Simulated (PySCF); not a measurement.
Isomers of C7H8O2S.

All values: PBE0/pcSseg-1 (PySCF) at GFN2-xTB geometries, gas phase, one conformer each.

Question: Rank by HOMO–LUMO gap, highest first.
A. `[CH3:1][S:2](=[O:3])(=[O:4])[c:5]1[cH:6][cH:7][cH:8][cH:9][cH:10]1` with C1–S2–C5–C6 89°
B. `[CH:1]#[C:2][C:3]1=[CH:4][S:5](=[O:6])(=[O:7])[CH2:8][CH2:9][CH2:10]1` with C3–C4–S5–O6 100°, C4–S5–C8–C9 48°, S5–C8–C9–C10 -72°, C8–C9–C10–C3 57°
C. `[CH3:1][C:2](=[O:3])[O:4][CH2:5][c:6]1[cH:7][cH:8][cH:9][s:10]1` with C1–C2–O4–C5 179°, C2–O4–C5–C6 -173°, O4–C5–C6–C7 89°

Answer: A (6.77 eV), C (6.30 eV), B (5.93 eV).

Question: Rank by LUMO energy, highest first.
A. `[CH3:1][S:2](=[O:3])(=[O:4])[c:5]1[cH:6][cH:7][cH:8][cH:9][cH:10]1` with C1–S2–C5–C6 89°
B. `[O:1]=[C:2]([OH:3])[CH2:4][CH2:5][c:6]1[cH:7][cH:8][cH:9][s:10]1` with O1–C2–O3–H 0°, O1–C2–C4–C5 32°, C2–C4–C5–C6 67°, C4–C5–C6–C7 -99°
C. `[CH3:1][C:2](=[O:3])[O:4][CH2:5][c:6]1[cH:7][cH:8][cH:9][s:10]1` with C1–C2–O4–C5 179°, C2–O4–C5–C6 -173°, O4–C5–C6–C7 89°
D. `[CH:1]#[C:2][C:3]1=[CH:4][S:5](=[O:6])(=[O:7])[CH2:8][CH2:9][CH2:10]1` with C3–C4–S5–O6 100°, C4–S5–C8–C9 48°, S5–C8–C9–C10 -72°, C8–C9–C10–C3 57°
E. `[cH:1]1[cH:2][s:3][c:4]([CH:5]2[O:6][CH2:7][CH2:8][O:9]2)[cH:10]1` with S3–C4–C5–O6 127°, C4–C5–O6–C7 -85°, C5–O6–C7–C8 -30°, O6–C7–C8–O9 13°, C7–C8–O9–C5 10°

Answer: B (-0.39 eV), E (-0.52 eV), C (-0.74 eV), A (-1.29 eV), D (-1.73 eV).

Question: Rank by the lowest Hirshfeld charge on any atom, lowest value first.
A. `[O:1]=[C:2]([OH:3])[CH2:4][CH2:5][c:6]1[cH:7][cH:8][cH:9][s:10]1` with O1–C2–O3–H 0°, O1–C2–C4–C5 32°, C2–C4–C5–C6 67°, C4–C5–C6–C7 -99°
B. `[CH3:1][S:2](=[O:3])(=[O:4])[c:5]1[cH:6][cH:7][cH:8][cH:9][cH:10]1` with C1–S2–C5–C6 89°
C. `[cH:1]1[cH:2][s:3][c:4]([CH:5]2[O:6][CH2:7][CH2:8][O:9]2)[cH:10]1` with S3–C4–C5–O6 127°, C4–C5–O6–C7 -85°, C5–O6–C7–C8 -30°, O6–C7–C8–O9 13°, C7–C8–O9–C5 10°

Answer: B (-0.318 e), A (-0.265 e), C (-0.152 e).

All values together:

```
              SMILES  μ (D)  HOMO (eV)  LUMO (eV)  lowest IAO charge (e)  highest IAO charge (e)  lowest Hirshfeld charge (e)  highest Hirshfeld charge (e)
  CS(=O)(=O)c1ccccc1   5.16      -8.06      -1.29             -0.896 (O)              +2.005 (S)                   -0.318 (O)                    +0.518 (S)
C#CC1=CS(=O)(=O)CCC1   5.43      -7.66      -1.73             -0.888 (O)              +2.002 (S)                   -0.325 (O)                    +0.511 (S)
     CC(=O)OCc1cccs1   2.21      -7.04      -0.74             -0.477 (C)              +0.527 (C)                   -0.269 (O)                    +0.216 (C)
    c1csc(C2OCCO2)c1   1.66      -6.85      -0.52             -0.404 (O)              +0.346 (S)                   -0.152 (O)                    +0.110 (S)
     O=C(O)CCc1cccs1   1.10      -6.68      -0.39             -0.479 (O)              +0.540 (C)                   -0.265 (O)                    +0.217 (C)
```

Conformers: `[CH3:1][S:2](=[O:3])(=[O:4])[c:5]1[cH:6][cH:7][cH:8][cH:9][cH:10]1` with C1–S2–C5–C6 89°; `[CH:1]#[C:2][C:3]1=[CH:4][S:5](=[O:6])(=[O:7])[CH2:8][CH2:9][CH2:10]1` with C3–C4–S5–O6 100°, C4–S5–C8–C9 48°, S5–C8–C9–C10 -72°, C8–C9–C10–C3 57°; `[CH3:1][C:2](=[O:3])[O:4][CH2:5][c:6]1[cH:7][cH:8][cH:9][s:10]1` with C1–C2–O4–C5 179°, C2–O4–C5–C6 -173°, O4–C5–C6–C7 89°; `[cH:1]1[cH:2][s:3][c:4]([CH:5]2[O:6][CH2:7][CH2:8][O:9]2)[cH:10]1` with S3–C4–C5–O6 127°, C4–C5–O6–C7 -85°, C5–O6–C7–C8 -30°, O6–C7–C8–O9 13°, C7–C8–O9–C5 10°; `[O:1]=[C:2]([OH:3])[CH2:4][CH2:5][c:6]1[cH:7][cH:8][cH:9][s:10]1` with O1–C2–O3–H 0°, O1–C2–C4–C5 32°, C2–C4–C5–C6 67°, C4–C5–C6–C7 -99°.

Cost: 5 timed runs behind this (PBE0/pcSseg-1 NMR shielding; inputs of 18 atoms) took 35 to 50 s of wall time each (median 48 s), on one thread of Arm Neoverse V1 (where recorded). Some hosts were shared with other jobs, which can slow a run.
